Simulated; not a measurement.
Pulling on the Be1–H2 bond in BeH2Se (SMILES [BeH][SeH]) (multiplicity 1 held, fragments rigid). Energies count from the point at 1.326 Å.
Geometry at that point (charge 0, multiplicity 1):
```
atom    x (Å)    y (Å)    z (Å)
----  -------  -------  -------
Be    -0.6897  -0.7607  -1.4180
H     -1.2093  -1.3411  -2.4906
Se     0.0918   0.1603   0.2240
H      0.8465  -1.0648   0.5466
```

R- and RO- levels are restricted; in cc, def2 and unpolarised 6-31G sets they are followed outwards from rest. Active spaces are followed from a long bond inwards. Curves can end on different states.

Frozen-core correlation. Filled d and f shells under p-block atoms count as core.

Run with Gaussian orbitals. Each number belongs to the level named beside it.

R-PBE/aug-cc-pVTZ gives 4.908 eV for the energy at R = 4.242 Å.

**Question.** Predict the shift from PBE, with its sign, for: R-r2SCAN/aug-cc-pVTZ, R-wB97X-V/aug-cc-pVTZ, R-MP2/aug-cc-pVTZ, R-CCSD(T)/aug-cc-pVTZ, SC-NEVPT2 on CASSCF(2,2)/aug-cc-pVTZ, FIC-MRCISD+Q on CASSCF(2,2)/aug-cc-pVTZ.

**Answer.** R-r2SCAN/aug-cc-pVTZ 0.329; R-wB97X-V/aug-cc-pVTZ 1.245; R-MP2/aug-cc-pVTZ 0.563; R-CCSD(T)/aug-cc-pVTZ -1.092; SC-NEVPT2 on CASSCF(2,2)/aug-cc-pVTZ -1.025; FIC-MRCISD+Q on CASSCF(2,2)/aug-cc-pVTZ -0.835 eV. 3 of 6 lie above PBE; the widest gap is to R-wB97X-V/aug-cc-pVTZ. With the bond stretched this far, restricted CCSD(T) breaks down: its value, here below both multireference levels, reflects a failure of the method and is not the bond's true energy.

Doubts at one or more of the structures used: a restricted determinant that unrestricted orbitals would lower (R-PBE/aug-cc-pVTZ, R-r2SCAN/aug-cc-pVTZ, R-wB97X-V/aug-cc-pVTZ, R-MP2/aug-cc-pVTZ, R-CCSD(T)/aug-cc-pVTZ); other coupled-cluster roots lie near (R-CCSD(T)/aug-cc-pVTZ); T1 above 0.05 (R-CCSD(T)/aug-cc-pVTZ).
